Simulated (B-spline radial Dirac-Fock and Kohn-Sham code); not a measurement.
# Electron momentum distribution of Lr⁹⁰⁺: Compton profiles

System: Lr⁹⁰⁺, [Ne] 3s2 3p1.

Input file task.json (cfg lists n, l and occupation; rrms is the nuclear radius in fm):

```json
{"items": [{
  "Z": 103,
  "q": 90,
  "cfg": [[1, 0, 2], [2, 0, 2], [2, 1, 6], [3, 0, 2], [3, 1, 1]],
  "A": 266,
  "rrms": 5.9465,
  "do": ["scatter"],
  "s": [0.0, 0.07, 0.09, 0.11, 0.13, 0.17, 0.21, 0.26, 0.32, 0.4, 0.5, 0.62, 0.77, 0.96, 1.2, 1.5, 1.87, 2.33, 2.9, 3.62, 4.51, 5.63, 7.01],
  "pz": [0, 0.1, 0.2, 0.3, 0.4, 0.5, 0.6, 0.8, 1.0, 1.2, 1.4, 1.6, 1.8, 2.0, 2.5, 3.0, 4.0, 5.0, 7.0, 10.0, 15.0, 20.0, 30.0, 40.0, 60.0, 100.0],
  "hv_scatter": [1000, 2000, 5000, 10000, 50000, 100000, 500000, 1000000]
}]}
```

Launch: `python xray_run.py task.json out`

Model: the impulse approximation on Dirac-Fock densities. Program: an atomic code on a B-spline grid. pz is in atomic units of momentum; subshell profiles are per electron, for a selection of subshells; open shells are spread over both j values by their weights.

```
 pz   J total   J 2p3/2   J 3s1/2   J 3p1/2   J 3p3/2
  0    0.2464    0.0131    0.0445    0.0260    0.0292
0.8    0.2458    0.0131    0.0442    0.0260    0.0292
  1    0.2454    0.0131    0.0440    0.0260    0.0292
1.2    0.2450    0.0131    0.0438    0.0260    0.0292
1.4    0.2445    0.0131    0.0436    0.0260    0.0292
1.6    0.2439    0.0131    0.0434    0.0260    0.0292
1.8    0.2432    0.0131    0.0431    0.0260    0.0292
  2    0.2425    0.0131    0.0427    0.0259    0.0292
2.5    0.2404    0.0131    0.0418    0.0259    0.0292
  3    0.2378    0.0131    0.0407    0.0259    0.0292
  4    0.2316    0.0131    0.0379    0.0258    0.0290
  5    0.2240    0.0131    0.0347    0.0256    0.0287
  7    0.2062    0.0130    0.0274    0.0249    0.0274
 10    0.1771    0.0129    0.0169    0.0224    0.0235
 15    0.1366    0.0124   0.00651    0.0154    0.0138
 20    0.1104    0.0113   0.00404   0.00816   0.00595
 30   0.07514   0.00810   0.00342   0.00170   0.00170
 40   0.04774   0.00495   0.00154   0.00110   0.00158
 60   0.01983   0.00150  0.000179  0.000797  0.000670
100  0.005882  0.000148  0.000112  0.000168  6.53e-05
```

J(0) = 0.2464. The 3s1/2 subshell gives the largest part, 36 %.

Mean momentum ⟨p⟩ by subshell (a.u.): 1s1/2 142, 2s1/2 50.8, 2p1/2 64.8, 2p3/2 48.0, 3s1/2 26.6, 3p1/2 31.3, 3p3/2 26.5.

Values without a named source are computed, but for edge energies of neutral atoms, which are taken from tables.
